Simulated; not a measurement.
Results of a calculation; reference values are marked as such.
Trend from Tl3+ to U3+: ionisation energy by Delta-SCF between NIST ground configurations, and size. Level of theory: scalar-relativistic Kohn-Sham, PBE, spin-polarised, spherical densities, point nucleus; open shells are filled with parallel spins first (spin-orbit coupling, left out, can overturn this in heavy ions) (a radial shooting solver on a logarithmic mesh with Libxc functionals).

| species | configuration | configuration of the ion | IE (eV) | NIST (eV) | kind | -e(HOMO) (eV) | outermost | <r> outermost (bohr) |
|---|---|---|---|---|---|---|---|---|
| Tl3+ | [Xe] 4f14 5d10 | [Xe] 4f14 5d9 | 51.597 | 51.14 | exp. | 44.318 (5d) | 5d | 1.34 |
| Pb3+ | [Xe] 4f14 5d10 6s1 | [Xe] 4f14 5d10 | 42.951 | 42.333 | exp. | 37.960 (6s) | 6s | 2.09 |
| Bi3+ | [Hg] | [Xe] 4f14 5d10 6s1 | 45.142 | 45.4 | exp. | 39.999 (6s) | 6s | 2.01 |
| Po3+ | [Hg] 6p1 | [Hg] | 34.834 | 36 | theory | 30.423 (6p) | 6p | 2.36 |
| At3+ | [Hg] 6p2 | [Hg] 6p1 | 37.763 | 39.650 | semi-emp. | 33.089 (6p) | 6p | 2.25 |
| Rn3+ | [Hg] 6p3 | [Hg] 6p2 | 40.555 | 37 | theory | 35.635 (6p) | 6p | 2.15 |
| Fr3+ | [Hg] 6p4 | [Hg] 6p3 | 40.759 | 39 | theory | 35.896 (6p) | 6p | 2.08 |
| Ra3+ | [Hg] 6p5 | [Hg] 6p4 | 43.735 | 41 | theory | 38.625 (6p) | 6p | 2.00 |
| Ac3+ | [Rn] | [Hg] 6p5 | 46.594 | 45 | semi-emp. | 41.243 (6p) | 6p | 1.92 |
| Th3+ | [Rn] 5f1 | [Rn] | 29.423 | 28.65 | exp. | 22.949 (5f) | 6p | 1.87 |
| Pa3+ | [Rn] 5f2 | [Rn] 5f1 | 31.444 | 30.9 | semi-emp. | 24.762 (5f) | 6p | 1.83 |
| U3+ | [Rn] 5f3 | [Rn] 5f2 | 33.324 | 37 | exp. | 26.438 (5f) | 6p | 1.79 |

Reference values: NIST Atomic Spectra Database (exp. = measured, semi-emp. = semi-empirical, theory = theoretical value adopted there). Open shells are spherical and high-spin; term and fine-structure splittings are not resolved. Spin-orbit splitting is averaged out at the scalar-relativistic level.

Timing: 24 timed runs behind this needed 0.37 to 0.65 s of wall time each (median 0.44 s), on one thread (processor not recorded).
